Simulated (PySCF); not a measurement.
H4Cl2Ga2, charge +2, singlet, geometry from GFN2-xTB of the parent state (such geometries of metal compounds can be far from the true shape) (a state made from the parent by changing its charge); PySCF with B3LYP/STO-3G.

The PySCF input:
```python
from pyscf import gto, scf, dft

mol = gto.Mole()
mol.atom = '''
    Ga    1.628237   -0.000363   -0.006191
    Ga   -1.628237    0.000363    0.006191
    Cl    0.000328    1.601139   -0.007613
    H     2.365932    0.005961    1.355744
    H     2.355551   -0.007014   -1.373697
    Cl   -0.000328   -1.601139    0.007613
    H    -2.355551    0.007014    1.373697
    H    -2.365932   -0.005961   -1.355744
'''
mol.basis = 'sto-3g'
mol.charge = 2
mol.spin = 0
mol.verbose = 4
mol.build()

mf = dft.RKS(mol)
mf.xc = 'b3lyp'
mf.kernel()
```

Problem. What does PySCF print? Leave out banner, timings and long lists.

Solution. 
```
PySCF version 2.14.0

[INPUT] verbose = 4
[INPUT] num. atoms = 8
[INPUT] num. electrons = 98
[INPUT] charge = 2
[INPUT] spin (= nelec alpha-beta = 2S) = 0
[INPUT] symmetry False subgroup None
[INPUT] Mole.unit = angstrom
[INPUT] Symbol           X                Y                Z      unit          X                Y                Z       unit  Magmom
[INPUT]  1 Ga     1.628237000000  -0.000363000000  -0.006191000000 AA    3.076921995883  -0.000685970583  -0.011699294437 Bohr   0.0
[INPUT]  2 Ga    -1.628237000000   0.000363000000   0.006191000000 AA   -3.076921995883   0.000685970583   0.011699294437 Bohr   0.0
[INPUT]  3 Cl     0.000328000000   1.601139000000  -0.007613000000 AA    0.000619830169   3.025714197360  -0.014386484986 Bohr   0.0
[INPUT]  4 H      2.365932000000   0.005961000000   1.355744000000 AA    4.470963509344   0.011264657429   2.561984855022 Bohr   0.0
[INPUT]  5 H      2.355551000000  -0.007014000000  -1.373697000000 AA    4.451346262445  -0.013254539038  -2.595911108137 Bohr   0.0
[INPUT]  6 Cl    -0.000328000000  -1.601139000000   0.007613000000 AA   -0.000619830169  -3.025714197360   0.014386484986 Bohr   0.0
[INPUT]  7 H     -2.355551000000   0.007014000000   1.373697000000 AA   -4.451346262445   0.013254539038   2.595911108137 Bohr   0.0
[INPUT]  8 H     -2.365932000000  -0.005961000000  -1.355744000000 AA   -4.470963509344  -0.011264657429  -2.561984855022 Bohr   0.0

nuclear repulsion = 773.893584202541
number of shells = 30
number of NR pGTOs = 174
number of NR cGTOs = 58
basis = sto-3g
ecp = {}

******** <class 'pyscf.dft.rks.RKS'> ********
method = RKS
initial guess = minao
damping factor = 0
level_shift factor = 0
DIIS = <class 'pyscf.scf.diis.CDIIS'>
diis_start_cycle = 1
diis_space = 8
diis_damp = 0
SCF conv_tol = 1e-09
SCF conv_tol_grad = None
SCF max_cycles = 50
direct_scf = True
direct_scf_tol = 1e-13
XC library pyscf.dft.libxc version 7.1.2
    S. Lehtola, C. Steigemann, M. J. T. Oliveira, and M. A. L. Marques,  SoftwareX 7, 1–5 (2018)
XC functionals = b3lyp
    P. J. Stephens, F. J. Devlin, C. F. Chabalowski, and M. J. Frisch,  J. Phys. Chem. 98, 11623 (1994)
radial grids:
    Treutler-Ahlrichs [JCP 102, 346 (1995); DOI:10.1063/1.469408] (M4) radial grids

becke partition: Becke, JCP 88, 2547 (1988); DOI:10.1063/1.454033
pruning grids: <function nwchem_prune>
grids dens level: 3
symmetrized grids: False
atomic radii adjust function: <function treutler_atomic_radii_adjust>
small_rho_cutoff = 0
Set gradient conv threshold to 3.16228e-05
Initial guess from minao.
tot grids = 118800
init E= -4712.54933008419
  HOMO = -0.683807592847555  LUMO = -0.661048844567875  gap/eV = 0.61930
cycle= 1 E= -4716.49102294264  delta_E= -3.94  |g|= 0.369  |ddm|= 3.33
  HOMO = -0.474807884046543  LUMO = -0.452341718289039  gap/eV = 0.61134
cycle= 2 E= -4716.11825655729  delta_E= 0.373  |g|= 1.07  |ddm|= 2.27
  HOMO = -0.652628663338818  LUMO = -0.609367514945928  gap/eV = 1.17720
cycle= 3 E= -4716.55613072793  delta_E= -0.438  |g|= 0.202  |ddm|= 1.47
  HOMO = -0.672807994758681  LUMO = -0.624959859250388  gap/eV = 1.30201
cycle= 4 E= -4716.57227865824  delta_E= -0.0161  |g|= 0.0743  |ddm|= 0.287
  HOMO = -0.679092068092284  LUMO = -0.628644206865542  gap/eV = 1.37276
cycle= 5 E= -4716.57457078427  delta_E= -0.00229  |g|= 0.0218  |ddm|= 0.102
  HOMO = -0.681899950465698  LUMO = -0.630671792412419  gap/eV = 1.39399
cycle= 6 E= -4716.57479296746  delta_E= -0.000222  |g|= 0.000467  |ddm|= 0.0392
  HOMO = -0.681910446127752  LUMO = -0.630672942903125  gap/eV = 1.39424
cycle= 7 E= -4716.57479303469  delta_E= -6.72e-08  |g|= 0.000375  |ddm|= 0.00119
  HOMO = -0.681876503268804  LUMO = -0.630650500114056  gap/eV = 1.39393
cycle= 8 E= -4716.57479286367  delta_E= 1.71e-07  |g|= 0.000884  |ddm|= 0.00104
  HOMO = -0.681871807945593  LUMO = -0.63064740893807  gap/eV = 1.39389
cycle= 9 E= -4716.57479309773  delta_E= -2.34e-07  |g|= 2.3e-05  |ddm|= 0.000876
  HOMO = -0.681870449101082  LUMO = -0.630646631557632  gap/eV = 1.39387
cycle= 10 E= -4716.57479309799  delta_E= -2.66e-10  |g|= 8.8e-07  |ddm|= 4.46e-05
  HOMO = -0.681869948509481  LUMO = -0.630646213392908  gap/eV = 1.39387
Extra cycle  E= -4716.57479309798  delta_E= 8.19e-12  |g|= 2.4e-06  |ddm|= 5.84e-06
converged SCF energy = -4716.57479309798
```
